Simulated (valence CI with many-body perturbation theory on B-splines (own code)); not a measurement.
# Forbidden lines of Mt XXVIII

Level of theory: configuration interaction combined with many-body perturbation theory (CI+MBPT): four valence electrons over a frozen Dirac-Fock core [Xe] 4f14 5d10, radial functions for each j: 7 s, 7 p, 7 d, 7 f, 4 g, 2 h, with the one-electron correlation potential Σ1 (screened to all orders), the two-electron term Σ2, the three-electron term Σ3, Breit, model QED; selected single and double excitations, second order for the rest, scaled by the run's own slope (own B-spline code, finite nucleus).

No measured spectrum was set against this ion. As an estimate, large intervals hold to a few tenths of a per cent, small ones and those within an open d or f shell to about a per cent. The start configuration was taken from a lighter ion of the sequence.

Lines 51 to 100 of 120 in falling wavelength, among levels below 269090 cm⁻¹, chosen from the decays that carry over 1 % of a level's rate. Wavelengths and rates use the calculated energies. S is in atomic units (e²a₀⁴ for E2 and M2, e²a₀⁶ for E3), for M1 in squared Bohr magnetons. Weak lines are less certain than strong ones. Lines between different terms over intervals too small for the method are left out, as are lines whose strength nearly cancels. Where a level lies close to another of its J and parity, the split of strength between their lines is uncertain.

Levels are named by their leading jj configuration (3d3/2^4 stands for four electrons in 3d with j = 3/2), which in mixed levels can hold well under half, so a name can repeat and another be missing. Letters in brackets count levels of one name in rising energy.

| λ vac (nm) | Upper | Lower | Type | A (s⁻¹) | S (a.u.) |
| --- | --- | --- | --- | --- | --- |
| 216.3 | (5f5/2^2 5f7/2^2) J=7 [a] | (5f5/2^3 5f7/2) J=6 [a] | M1 | 2.06e+03 | 1.16e+01 |
| 215.2 | (5f5/2^2 5f7/2^2) J=8 [a] | (5f5/2^3 5f7/2) J=7 | M1 | 8.65e+02 | 5.43e+00 |
| 210.4 | (5f5/2^3 5f7/2) J=5 [b] | (5f5/2^2 6s^2) J=4 | M1 | 7.90e+02 | 3.00e+00 |
| 209.9 | (5f5/2^3 5f7/2) J=3 [b] | (5f5/2^4) J=2 | M1 | 2.49e+03 | 5.98e+00 |
| 207.2 | (5f5/2^2 5f7/2^2) J=2 [a] | (5f5/2^3 5f7/2) J=3 [b] | M1 | 5.81e+02 | 9.58e-01 |
| 206.6 | (5f5/2 5f7/2^2 6s) J=6 [a] | (5f5/2^2 5f7/2 6s) J=5 [b] | M1 | 1.97e+02 | 8.37e-01 |
| 205.8 | (5f5/2^2 5f7/2^2) J=1 [a] | (5f5/2^3 5f7/2) J=2 [b] | M1 | 1.65e+03 | 1.60e+00 |
| 204.4 | (5f5/2^2 5f7/2^2) J=4 [a] | (5f5/2^3 5f7/2) J=3 [a] | M1 | 1.17e+03 | 3.33e+00 |
| 202.5 | (5f5/2^3 5f7/2) J=3 [c] | (5f5/2^3 5f7/2) J=2 [a] | M1 | 1.02e+03 | 2.20e+00 |
| 201.5 | (5f5/2^2 5f7/2 6s) J=3 [c] | (5f5/2^3 6s) J=2 [b] | M1 | 1.10e+03 | 2.33e+00 |
| 195.6 | (5f5/2^2 5f7/2 6s) J=2 [b] | (5f5/2^3 6s) J=2 [a] | M1 | 7.99e+02 | 1.11e+00 |
| 195.6 | (5f5/2^2 5f7/2^2) J=2 [a] | (5f5/2^3 5f7/2) J=3 [a] | M1 | 1.18e+03 | 1.64e+00 |
| 193.1 | (5f5/2^2 5f7/2^2) J=3 [a] | (5f5/2^3 5f7/2) J=2 [a] | M1 | 1.90e+03 | 3.55e+00 |
| 192.1 | (5f5/2^2 5f7/2^2) J=2 [c] | (5f5/2^3 5f7/2) J=2 [b] | M1 | 1.61e+03 | 2.12e+00 |
| 189.3 | (5f5/2^3 5f7/2) J=2 [b] | (5f5/2^4) J=2 | M1 | 5.39e+02 | 6.77e-01 |
| 188.6 | (5f5/2^2 5f7/2^2) J=3 [a] | (5f5/2^3 5f7/2) J=3 [a] | M1 | 1.45e+03 | 2.53e+00 |
| 188.4 | (5f5/2 5f7/2^2 6s) J=5 [a] | (5f5/2^2 5f7/2 6s) J=5 [b] | M1 | 1.97e+03 | 5.38e+00 |
| 188.1 | (5f5/2^2 5f7/2 6s) J=2 [c] | (5f5/2^3 6s) J=2 [b] | M1 | 5.29e+02 | 6.53e-01 |
| 187.9 | (5f5/2^2 5f7/2 6s) J=3 [d] | (5f5/2^3 6s) J=3 | M1 | 1.03e+03 | 1.77e+00 |
| 187.6 | (5f5/2^2 5f7/2 6s) J=3 [b] | (5f5/2^3 6s) J=2 [a] | M1 | 1.46e+03 | 2.51e+00 |
| 185.7 | (5f5/2 5f7/2^2 6s) J=8 [a] | (5f5/2^2 5f7/2 6s) J=7 [a] | M1 | 1.24e+03 | 4.98e+00 |
| 184.5 | (5f5/2^2 5f7/2 6s) J=1 [a] | (5f5/2^3 6s) J=1 | M1 | 1.74e+03 | 1.21e+00 |
| 183.7 | (5f5/2 5f7/2 6s^2) J=5 | (5f5/2^2 6s^2) J=4 | M1 | 2.22e+03 | 5.60e+00 |
| 182.4 | (5f5/2^2 5f7/2^2) J=6 [a] | (5f5/2^3 5f7/2) J=5 [a] | M1 | 5.34e+03 | 1.56e+01 |
| 181.3 | (5f5/2^2 5f7/2 6s) J=1 [b] | (5f5/2^3 6s) J=2 [b] | M1 | 2.80e+02 | 1.86e-01 |
| 180.5 | (5f5/2^3 5f7/2) J=4 [a] | (5f5/2^4) J=4 | M1 | 2.54e+03 | 4.99e+00 |
| 178.4 | (5f5/2^2 5f7/2 6s) J=2 [b] | (5f5/2^3 6s) J=1 | M1 | 2.99e+02 | 3.15e-01 |
| 177.6 | (5f5/2 5f7/2^2 6s) J=4 [a] | (5f5/2^2 5f7/2 6s) J=3 [a] | M1 | 1.97e+03 | 3.68e+00 |
| 176.9 | (5f5/2^2 5f7/2 6s) J=5 [a] | (5f5/2^3 6s) J=4 | M1 | 3.36e+03 | 7.57e+00 |
| 175.1 | (5f5/2^3 5f7/2) J=5 [c] | (5f5/2^3 5f7/2) J=4 [a] | M1 | 5.61e+02 | 1.23e+00 |
| 175.0 | (5f5/2^2 5f7/2^2) J=2 [a] | (5f5/2^3 5f7/2) J=1 [a] | M1 | 2.61e+03 | 2.59e+00 |
| 174.7 | (5f5/2^2 5f7/2^2) J=2 [c] | (5f5/2^3 5f7/2) J=3 [b] | M1 | 5.37e+02 | 5.31e-01 |
| 174.4 | (5f5/2 5f7/2 6s^2) J=4 | (5f5/2^2 6s^2) J=4 | M1 | 5.24e+02 | 9.27e-01 |
| 174.1 | (5f5/2^2 5f7/2^2) J=4 [a] | (5f5/2^3 5f7/2) J=4 [a] | M1 | 3.50e+03 | 6.17e+00 |
| 170.2 | (5f5/2^2 5f7/2 6s) J=2 [d] | (5f5/2^3 6s) J=3 | M1 | 8.35e+02 | 7.63e-01 |
| 169.9 | (5f5/2^2 5f7/2^2) J=2 [c] | (5f5/2^3 5f7/2) J=2 [a] | M1 | 8.22e+02 | 7.47e-01 |
| 166.1 | (5f5/2 5f7/2^2 6s) J=4 [a] | (5f5/2^2 5f7/2 6s) J=4 [a] | M1 | 1.28e+03 | 1.95e+00 |
| 166.1 | (5f5/2 5f7/2^2 6s) J=6 [b] | (5f5/2^2 5f7/2 6s) J=5 [b] | M1 | 2.04e+03 | 4.51e+00 |
| 166.0 | (5f5/2^2 5f7/2 6s) J=3 [d] | (5f5/2^3 6s) J=2 [b] | M1 | 1.03e+03 | 1.22e+00 |
| 165.4 | (5f5/2^2 5f7/2^2) J=5 [a] | (5f5/2^3 5f7/2) J=4 [a] | M1 | 2.41e+03 | 4.44e+00 |
| 164.8 | (5f5/2^3 5f7/2) J=4 [b] | (5f5/2^2 6s^2) J=4 | M1 | 3.18e+02 | 4.75e-01 |
| 163.1 | (5f5/2 5f7/2 6s^2) J=2 | (5f5/2^2 6s^2) J=2 | M1 | 6.94e+02 | 5.58e-01 |
| 162.6 | (5f5/2^2 5f7/2 6s) J=5 [b] | (5f5/2^3 6s) J=5 | M1 | 1.99e+03 | 3.48e+00 |
| 161.7 | (5f5/2 5f7/2^2 6s) J=7 [a] | (5f5/2^2 5f7/2 6s) J=6 [a] | M1 | 4.56e+03 | 1.07e+01 |
| 159.6 | (5f5/2^2 5f7/2^2) J=1 [a] | (5f5/2^3 5f7/2) J=1 [a] | M1 | 1.83e+03 | 8.26e-01 |
| 158.4 | (5f5/2^2 5f7/2 6s) J=2 [c] | (5f5/2^3 6s) J=2 [a] | M1 | 5.04e+02 | 3.71e-01 |
| 157.3 | (5f5/2^2 5f7/2 6s) J=0 | (5f5/2^3 6s) J=1 | M1 | 1.50e+03 | 2.17e-01 |
| 156.4 | (5f5/2^3 5f7/2) J=3 [a] | (5f5/2^4) J=4 | M1 | 6.56e+02 | 6.52e-01 |
| 153.6 | (5f5/2^2 5f7/2 6s) J=1 [b] | (5f5/2^3 6s) J=2 [a] | M1 | 6.92e+02 | 2.79e-01 |
| 153.6 | (5f5/2 5f7/2^2 6s) J=6 [a] | (5f5/2^2 5f7/2 6s) J=5 [a] | M1 | 5.22e+03 | 9.11e+00 |

Time and hardware: the calculation behind this took 4.1 min (wall time) on one thread of Intel Xeon at 2.3 GHz. The host was shared, so the time is rough.
